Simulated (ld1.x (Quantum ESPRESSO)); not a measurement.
**Building the TM potential for C (Z = 6) (PBEsol, scalar-relativistic).**

The input file (ld1.x (Quantum ESPRESSO) 7.5):

```
&input
   title='C', zed=6., rel=1, dft='PBESOL', iswitch=3,
   config='[He] 2s1.75 2p2.25 3d-2',
   nld=3, rlderiv=3.10, eminld=-3.0, emaxld=5.0, deld=0.02
 /
 &inputp
   pseudotype=2, tm=.true., lloc=-1, rcloc=1.45,
   nlcc=.false.,
   file_pseudopw='C.UPF', file_wfcaegen='ae.wfc', file_wfcncgen='nc.wfc', file_beta='beta', file_chi='chi'
 /
3
2S  1  0   1.75   0.00  1.05  1.05  0.0
2P  2  1   2.25   0.00  2.85  2.85  0.0
3D  3  2  -2.00   0.20  2.30  2.30  0.0
 &test
   configts(1)='2s1.75 2p2.25'
 /
```

Command:

```bash
ld1.x < C.in > C.out
```

The program printed (shortened: banner, matrices, multipoles, cross overlaps and the repeated all-electron block are left out):

```
Program LD1 v.7.5
     --------------------------- All-electron run ----------------------------

     C
     scalar relativistic calculation

     atomic number is  6.00
     dft =PBESOL   lsd =0 sic =0 latt =0  beta=0.20 tr2=1.0E-14
     Exchange-correlation= PBESOL
                           (   1   4  10   8   0   0   0)
     mesh =1073 r(mesh) = 100.30751 a.u. xmin = -7.00 dx = 0.01250
     1 Ry =  13.60569312 eV, c = 137.03599908

     n l     nl                  e(Ry)          e(Ha)          e(eV)
     1 0     1S 1( 2.00)       -20.0130       -10.0065      -272.2910
     2 0     2S 1( 1.75)        -1.0120        -0.5060       -13.7684
     2 1     2P 1( 2.25)        -0.3930        -0.1965        -5.3473

     final scf error:  3.8E-15 reached in  21 iterations

     Etot =     -75.032216 Ry,     -37.516108 Ha,   -1020.865306 eV

     Ekin =      74.786181 Ry,      37.393091 Ha,    1017.517830 eV
     Encl =    -175.290003 Ry,     -87.645002 Ha,   -2384.941993 eV
     Eh   =      35.232985 Ry,      17.616492 Ha,     479.369179 eV
     Exc  =      -9.761379 Ry,      -4.880689 Ha,    -132.810322 eV

     normalization and overlap integrals

     s(1S/1S) =  1.000000  <r> =   0.2713  <r2> =    0.0998  r(max) =   0.1752
     s(2S/2S) =  1.000000  <r> =   1.5747  <r2> =    3.0016  r(max) =   1.2162
     s(2P/2P) =  1.000000  <r> =   1.7931  <r2> =    4.2133  r(max) =   1.2011

     ------------------------ End of All-electron run ------------------------

     --------------------- Generating NC pseudopotential ---------------------

      Generating local potential from pseudized AE potential:
      Matching radius rcloc =   1.4500

      Local pseudo, rcloc= 1.467 Estimated cut-off energy=    11.22 Ry

      Wfc   2S  rcut= 1.060  Using Troullier-Martins method

      Wfc   2P  rcut= 2.881  Using Troullier-Martins method

      Wfc   3D  rcut= 2.301  Using Troullier-Martins method

     ------------------- End of pseudopotential generation -------------------

     Computing logarithmic derivative in   3.08641
     Computing logarithmic derivative in   3.08641
     Computing the partial wave expansion
     R is outside the sphere for l=    0 j= 0.00
     R is outside the sphere for l=    1 j= 0.00
     R is outside the sphere for l=    2 j= 0.00

     ---------------------- Testing the pseudopotential ----------------------

     C
     scalar relativistic calculation

     atomic number is  6.00   valence charge is  4.00
     dft =PBESOL   lsd =0 sic =0 latt =0  beta=0.20 tr2=1.0E-14
     mesh =1073 r(mesh) = 100.30751 xmin = -7.00 dx = 0.01250

     n l     nl             e AE (Ry)        e PS (Ry)    De AE-PS (Ry)
     1 0     2S   1( 1.75)       -1.01196       -1.01197        0.00001
     2 1     2P   1( 2.25)       -0.39302       -0.39302        0.00000

     eps = 6.2E-15  iter = 10

     Etot =     -75.032216 Ry,     -37.516108 Ha,   -1020.865306 eV
     Etotps =   -10.321193 Ry,      -5.160596 Ha,    -140.426983 eV

     Ekin =       5.765434 Ry,       2.882717 Ha,      78.442719 eV
     Encl =     -21.783561 Ry,     -10.891780 Ha,    -296.380443 eV
     Ehrt =       8.475115 Ry,       4.237557 Ha,     115.309812 eV
     Ecxc =      -2.705236 Ry,      -1.352618 Ha,     -36.806612 eV
     Epseu=      -0.072944 Ry,      -0.036472 Ha,      -0.992459 eV

     ---------------------- End of pseudopotential test ----------------------
```

Generation and configuration tests took about 1.1 s on one core of a shared server CPU.
